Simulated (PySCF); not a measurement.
**Correlation energy of Al (aluminium, neutral)**

[Ne] 3s1 3p1 4s1, high-spin 4P determinant (an excited configuration). All numbers are calculated (PySCF 2.14, scalar relativity by spin-free X2C-1e, in aug-cc-pVQZ-DK (7s6p4d3f2g, 84 functions)). Frozen: [Ne]; 3 electrons correlated.

| level | correlation energy (mhartree) |
| --- | --- |
| CCSD | -11.00 |
| (T) | -0.14 |
| CCSD(T) | -11.14 |

Diagnostics: T1 = 0.019, D1 = 0.0442, largest double amplitude 0.043.

Question: Is a single reference adequate?

Answer: Yes: T1 lies below 0.03 and no double amplitude reaches 0.07.
